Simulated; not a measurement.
Cost and result for the atomization energy of `FC[NH][ZnH]` (8 atoms, 7 bonds).

Total charge 0; spin multiplicity 1. For Zn the d shell is correlated and the shells below it are frozen. Scalar relativity is left out up to krypton. The structure was optimised at the PBE0-D4/def2-TZVP level. It is one conformer, not always the lowest. Program: an electronic-structure code. All runs use 4 threads of an INTEL XEON PLATINUM 8581C on a shared host. Times are those of one run each, without the atoms' runs, and a repeat can differ threefold. Electronic energies, without spin–orbit coupling; frozen cores. CCSD(T)/CBS adds CCSD(T) − MP2 in def2-TZVPP to the MP2 limit, and its time is that of the two runs behind it. T1 = 0.015. With those shells the extrapolation isn't a true limit. B3LYP takes the VWN-RPA correlation (the form of Gaussian; ORCA's B3LYP/G).

CCSD(T)/CBS is a level of theory with its own doubt, some kJ/mol a heavy atom from the limit and from the frozen cores, so smaller differences don't rank the functionals.

```tsv
level	functions	wall time	atomization (kcal/mol)	difference from CCSD(T)/CBS	per bond
PBE-D4/def2-TZVPP (with forces)	213	1.1 s	613.5	17.6	2.5
PBE0-D4/def2-TZVPP	213	1.3 s	597.3	1.4	0.2
r2SCAN-D4/def2-TZVPP (with forces)	213	1.9 s	599.2	3.3	0.5
B3LYP-D4/def2-TZVPP (with forces)	213	2 s	595.1	-0.8	-0.1
B2PLYP/def2-TZVPP	213	2.3 s	590.0	-5.9	-0.8
ωB97X-V/def2-TZVPP	213	3 s	602.4	6.5	0.9
ωB97M-V/def2-TZVPP (with forces)	213	4.2 s	599.6	3.7	0.5
MP2/def2-QZVPP	391	8 s	603.2	7.3	1.0
CCSD(T)/def2-TZVPP	213	35 s	578.6	-17.3	-2.5
CCSD(T)/CBS(def2)	–	43 s	595.9	0.0	0.0
```

In def2-TZVPP, CCSD(T) changes the Hartree–Fock value by +176.0 kcal/mol (the triples alone add +10.4 kcal/mol) and MP2 changes it by +190.1 kcal/mol; breaking electron pairs costs correlation energy, which Hartree–Fock lacks. From PBE to PBE0 (25 % exact exchange), in def2-TZVPP and without D4, the atomization energy moves by −15.6 kcal/mol: exact exchange takes away binding that semilocal exchange gives to molecules. The D4 term adds +4.6 kcal/mol with B3LYP and +2.4 kcal/mol with PBE0; it sums over pairs of atoms, weighted by their polarisabilities, and B3LYP, whose exchange is more repulsive, gets the larger term.

Hardware used for the timed runs behind this: 2 to 4 threads of Intel Xeon Platinum 8581C (where recorded). Some machines were shared, and the program was a development build.
